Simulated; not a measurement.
Reactions of `C=COCCCC`.

Gas-phase electronic energies from the program, PBE0-D4/def2-TZVP geometries. CCSD(T)/CBS adds triple-zeta CCSD(T) − MP2 to the extrapolated MP2 energy (def2 sets, frozen cores). This one scheme is used for every species, atoms too. Functionals use def2-TZVPP. Open shells (•) are unrestricted, without spin–orbit coupling. Spin–orbit coupling would lower the free atoms: a little for C, O. For Ga, Se outer-core shells are correlated without core-valence functions, so the limit isn't a true one: a few kJ/mol of doubt a bond, and 10 to 20 or more in all where bonds break to atoms. Scalar relativity is left out up to krypton. Each species was taken in one conformer, which may not be the lowest.

```tsv
reaction	CCSD/CBS(def2) (kcal/mol)	ωB97M-V (kcal/mol)	CCSD(T)/CBS(def2) (kcal/mol)
`C=COCCCC` + `OBF` → `CCOBF` + `C=COCC`	9.6	9.0	9.9
`C=COCCCC` + CH₃NH₂ → `CCCCN` + `C=COC`	1.5	1.3	1.4
`C=COCCCC` → 6 C• + 12 H• + O•	1813.3	1844.1	1838.0
`C=COCCCC` + H₂O → `C=COCCO` + `CC`	10.5	9.0	11.0
`C=COCCCC` + `[F][GaH][SeH]` → `C[Se][GaH][F]` + `C=COCCC`	1.4	1.5	1.1
`C=COCCCC` → `C=COCCC` + `[CH2]` (triplet)	101.2	104.5	104.0
`C=COCCCC` + CH₃OH → `CCCOC` + `C=COC`	9.2	8.5	9.4
`C=COCCCC` + `BNB` → `BN(B)CC` + `C=COCC`	6.0	5.9	5.7
`C=COCCCC` + `N[SiH2]S` → `C=CS[SiH2]N` + `CCCCO`	-0.9	0.4	-1.2
`C=COCCCC` → `OC1CCCCC1`	-28.6	-27.5	-28.1
```

Largest T1 diagnostic: 0.013, for `OBF`.

Wall times of runs on species here (3 to 19 atoms): PBE0-D4/def2-TZVPP single point (22 runs), 0.2 to 14 s each on 2 to 4 threads, plus one NVIDIA H100 GPU for 4 of the runs; PBE0-D4/def2-TZVP vibrational analysis (16 runs), 0.8 s to 3.7 min each on 2 to 4 threads. They ran on various AMD EPYC, Arm Neoverse and Intel Xeon processors (where recorded). Some hosts and some GPUs were shared, so the times are rough. The program was a development build.
